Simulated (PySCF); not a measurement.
## Telling isomers of C₅H₁₄O₂Si apart by NMR

- GFN2-xTB geometry
- σ from GIAO-PBE0/pcSseg-1
- code: PySCF 2.14.0 with density-fitted response routines
- one conformer, rapidly exchanging positions averaged, gas phase, relativity neglected

Shifts are taken against calculated references (same method and geometry level): TMS for ¹H (σ = 31.72 ppm), ¹³C (σ = 186.93 ppm). Where no couplings were computed, multiplicities follow the n + 1 count of equivalent neighbours, and m marks all less simple cases (inequivalent or close neighbours, rings, F or P nearby). Shifts are as computed. Against solution values, carbons near 30 ppm lie about +3 ppm off and those near 130 ppm about +5 ppm. Of 1211 compounds with measured shifts, 218 miss one by over three times the rms of a fit or turn the order of signals round; such compounds aren't used in these exercises.

(1) Tabulate the signals of `CC[Si](C)(OC)OC`, `CCO[SiH2]OC(C)C` and their relative energies.

(2) What is the quickest way to tell CC[Si](C)(OC)OC from CCO[SiH2]OC(C)C?

Results:

(1) 
| SMILES | carbon types | δC | δH | E rel. (kcal/mol) |
| --- | --- | --- | --- | --- |
| CC[Si](C)(OC)OC | 1×CH2 4×CH3 | 52.0, 10.3, 8.3, -4.4 | 3.79 (s, 6H), 1.03 (t, 3H), 0.42 (q, 2H), -0.05 (s, 3H) | 0.0 |
| CCO[SiH2]OC(C)C | 1×CH 1×CH2 3×CH3 | 68.0, 61.2, 28.0, 20.6 | 4.92 (s, 2H), 4.28 (sept, 1H), 4.04 (q, 2H), 1.32 (t, 3H), 1.26 (d, 6H) | 11.2 |

Energies are electronic energies at PBE0/pcSseg-1 on these geometries, without zero-point or thermal terms, each for the one conformer computed, which needn't be the lowest.

(2) Both give the same number of carbon signals, but DEPT or the intensities differ. The first has an sp3 CH2 bonded to Si at 10.3 ppm, the second an sp3 CH bonded to O at 68.0 ppm. Their most deshielded carbons lie at 52.0 and 68.0 ppm. In the proton spectra the most deshielded non-exchanging signals are 3.79 (s, 6H) and 4.92 (s, 2H).

Cost: of two timed runs behind this (PBE0/pcSseg-1 NMR shielding; inputs of 22 atoms), the shorter took 29 s of wall time and the longer 84 s, on one thread of Arm Neoverse N1 or Intel Xeon 6975P-C. The hosts were shared with other jobs, which can slow a run.
